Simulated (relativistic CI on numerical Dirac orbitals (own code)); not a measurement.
Radial Dirac CI calculation of Rh⁴²⁺.

Command:

```sh
python run_levels.py task.json out
```

Input:

```
atom Rh  Z=45  charge=42  electrons=3
nucleus A=103  rms_radius_fm=4.9440
hamiltonian dirac-coulomb  breit=off  qed=on  c_scale=1
orbitals kli  potential=per-configuration
slater_scale 0.6
correlation none
mixing on
grid step=0.0125 r_max=3
scf mixing=0.4 start=green max_iterations=150 tolerance=2e-08 node_fill=0.05
configurations
  [He] 2s
  [He] 2p
end
```

Output:

```
SCF 1: [He] 2s
 iter      energy (Ha)   residual   last orbital (Ha)
    1     -2296.662788   1.26e+00   -258.58475
    2     -2296.931073   7.55e-01   -252.50258
    3     -2297.084259   4.02e-03   -243.59129
    4     -2297.084230   1.59e-04   -243.57239
    5     -2297.084229   1.21e-06   -243.56996
    6     -2297.084229   3.90e-08   -243.56996
    7     -2297.084229   6.48e-10   -243.56996
SCF 2: [He] 2p
 iter      energy (Ha)   residual   last orbital (Ha)
    1     -2288.837524   1.31e+00   -251.39329
    2     -2289.187950   7.85e-01   -244.25525
    3     -2289.385110   5.51e-03   -233.83349
    4     -2289.385161   2.64e-04   -233.81448
    5     -2289.385164   2.94e-06   -233.81070
    6     -2289.385164   8.80e-08   -233.81070
    7     -2289.385164   3.28e-09   -233.81070
orbital energies (Ha): 1s -997.0933  2s -243.5700
configuration averages (Ha): Dirac-Coulomb, Breit, QED
  2s                           -2297.084229    0.000000    1.867531
  2p                           -2289.385164    0.000000    1.748778
levels: no., configuration, term, J, E (cm-1), weight
   1 2s                     2S   1/2              0.0  1.00
   2 2p                     2P*  1/2         733584.6  1.00
   3 2p                     2P*  3/2        2128724.0  1.00
lowest total energy -2295.216698 Ha
end: converged
```

Against the reference input this run has: Breit term off, Slater scale 0.6, nuclear radius 4.944 fm. The reference run ends at -2293.888497 Ha with Breit and QED terms. With a changed speed of light or nuclear radius the levels are not those of the real ion, and the QED model is not rescaled.

Run time about 0.065 s of CPU on one thread of Intel Xeon Platinum 8375C (shared host).
